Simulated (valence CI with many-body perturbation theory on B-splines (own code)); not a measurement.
# Hs⁹⁴⁺: E2, M1 decay

Calculated by configuration interaction combined with many-body perturbation theory (CI+MBPT): four valence electrons over a frozen Dirac-Fock core [Ne], a basis of 11 s, 11 p, 9 d, 7 f, 5 g, 2 h, 1 i functions for each j, with the one-electron correlation potential Σ1 (screened to all orders), the two-electron term Σ2, the three-electron term Σ3, Breit, model QED; selected single and double excitations, second order for the rest (own B-spline code, finite nucleus).

No measured spectrum was set against this ion. As an estimate, large intervals hold to a few tenths of a per cent, small ones and those within an open d or f shell to about a per cent.

Lines 1 to 26 of 26 in falling wavelength, among levels below 50354 × 10³ cm⁻¹, chosen from the decays that carry over 1 % of a level's rate. Wavelengths and rates use the calculated energies. Electric multipoles are in the length gauge, E1 and E2 with the static RPA response of the core. S is in atomic units (e²a₀⁴ for E2 and M2, e²a₀⁶ for E3), for M1 in squared Bohr magnetons. Weak lines are less certain than strong ones. Lines between different terms over intervals too small for the method are left out, as are lines whose strength nearly cancels. The highest levels of a list are the least certain.

Levels are named by their leading jj configuration (3d3/2^4 stands for four electrons in 3d with j = 3/2), which in mixed levels can hold well under half, so a name can repeat and another be missing. Letters in brackets count levels of one name in rising energy.

```tsv
λ vac (nm)	Upper	Lower	Type	A (s⁻¹)	S (a.u.)
0.5256	(3s 3p1/2 3p3/2 3d5/2) J=4 [a]	(3s 3p1/2^2 3d5/2) J=3	M1	6.14e+10	2.98e+00
0.5200	(3s 3p1/2 3p3/2 3d3/2) J=3 [a]	(3s 3p1/2^2 3d3/2) J=2	M1	3.25e+10	1.19e+00
0.5198	(3s 3p1/2 3p3/2 3d3/2) J=0	(3s 3p1/2^2 3d3/2) J=1	M1	6.34e+10	3.30e-01
0.5191	(3s 3p1/2 3p3/2 3d3/2) J=1 [a]	(3s 3p1/2^2 3d3/2) J=1	M1	5.95e+10	9.26e-01
0.5177	(3s 3p1/2 3p3/2 3d5/2) J=5	(3s 3p1/2^2 3d5/2) J=3	E2	8.42e+09	3.08e-04
0.5155	(3s 3p1/2 3p3/2 3d5/2) J=1 [a]	(3s 3p1/2^2 3d5/2) J=2	M1	5.67e+10	8.64e-01
0.5142	(3s^2 3p3/2 3d5/2) J=4	(3s^2 3p1/2 3d5/2) J=3	M1	5.83e+10	2.64e+00
0.5142	(3s^2 3p3/2 3d5/2) J=4	(3s^2 3p1/2 3d5/2) J=3	E2	3.57e+09	1.03e-04
0.5138	(3s 3p1/2 3p3/2 3d3/2) J=4	(3s 3p1/2^2 3d3/2) J=2	E2	9.33e+09	2.69e-04
0.5132	(3s^2 3p3/2 3d5/2) J=4	(3s^2 3p1/2 3d5/2) J=2	E2	6.65e+09	1.90e-04
0.5115	(3s^2 3p1/2 3p3/2) J=1	(3s^2 3p1/2^2) J=0	M1	7.67e+10	1.14e+00
0.5094	(3s^2 3p3/2 3d5/2) J=2	(3s^2 3p1/2 3d5/2) J=2	M1	4.54e+10	1.11e+00
0.5089	(3s^2 3p1/2 3p3/2) J=2	(3s^2 3p1/2^2) J=0	E2	8.79e+09	1.34e-04
0.5081	(3s^2 3p3/2^2) J=2	(3s^2 3p1/2 3p3/2) J=2	M1	5.84e+10	1.42e+00
0.5081	(3s^2 3p3/2^2) J=2	(3s^2 3p1/2 3p3/2) J=2	E2	1.55e+10	2.34e-04
0.5055	(3s^2 3p3/2^2) J=2	(3s^2 3p1/2 3p3/2) J=1	M1	5.84e+10	1.40e+00
0.5055	(3s^2 3p3/2^2) J=2	(3s^2 3p1/2 3p3/2) J=1	E2	6.70e+09	9.87e-05
0.5014	(3s^2 3p3/2^2) J=0	(3s^2 3p1/2 3p3/2) J=2	E2	2.32e+10	6.56e-05
0.4995	(3s^2 3p3/2 3d5/2) J=1	(3s^2 3p1/2 3d5/2) J=2	M1	5.93e+10	8.21e-01
0.4988	(3s^2 3p3/2^2) J=0	(3s^2 3p1/2 3p3/2) J=1	M1	1.20e+11	5.54e-01
0.4002	(3s 3p1/2 3p3/2 3d3/2) J=4	(3s^2 3p1/2 3p3/2) J=2	E2	2.05e+10	1.69e-04
0.3984	(3s 3p1/2 3d3/2^2) J=3	(3s^2 3p1/2 3d3/2) J=2	E2	3.38e+10	2.12e-04
0.3972	(3s 3p1/2^2 3d3/2) J=2	(3s^2 3p1/2^2) J=0	E2	2.57e+10	1.14e-04
0.3442	(3s 3p1/2 3p3/2 3d5/2) J=1 [a]	(3s^2 3p1/2 3p3/2) J=1	E2	6.97e+10	9.03e-05
0.3424	(3s 3p1/2^2 3d5/2) J=2	(3s^2 3p1/2^2) J=0	E2	9.18e+10	1.93e-04
0.3407	(3s 3p1/2 3p3/2 3d5/2) J=0	(3s^2 3p1/2 3p3/2) J=2	E2	9.06e+10	3.72e-05
```

Cost: the calculation behind this needed 3.3 min of wall time on one thread of Arm Neoverse V1. The host was shared with other jobs, which can slow a run.
